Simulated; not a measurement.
`C[Si](N)(O)Br` + `C[SiH](F)F` → `N[SiH](O)Br` + `C[Si](C)(F)F`  (redistribution)

Program: an electronic-structure code. Geometries: PBE0-D4/def2-TZVP. ΔE: electronic, gas phase. CCSD(T)/CBS is the MP2 limit (def2-TZVPP, def2-QZVPP) plus CCSD(T) − MP2 in def2-TZVPP, frozen cores. For Br outer-core shells are correlated without core-valence functions, which leaves a few kJ/mol of doubt a bond. Scalar relativity is left out up to krypton. Each species was taken in one conformer, which may not be the lowest.

```json
{"species": "`C[Si](N)(O)Br`", "CCSD(T)/CBS(def2) energy (Eh)": "-3034.10284"}
{"species": "`C[SiH](F)F`", "CCSD(T)/CBS(def2) energy (Eh)": "-529.27654"}
{"species": "`N[SiH](O)Br`", "CCSD(T)/CBS(def2) energy (Eh)": "-2994.82102"}
{"species": "`C[Si](C)(F)F`", "CCSD(T)/CBS(def2) energy (Eh)": "-568.55831"}
```

Problem. Work out ΔE.

Solution. ΔE = (-2994.82102) + (-568.55831) − (-3034.10284) − (-529.27654) = 0.00005 Eh = 0.00 eV.

Largest T1 diagnostic among the species: 0.011.

Wall times of runs on species here: PBE0-D4/def2-TZVP vibrational analysis (3 runs), 53 s to 2.1 min each. They ran on 2 to 4 threads of various AMD EPYC, Arm Neoverse and Intel Xeon processors. Shared hosts; development build.
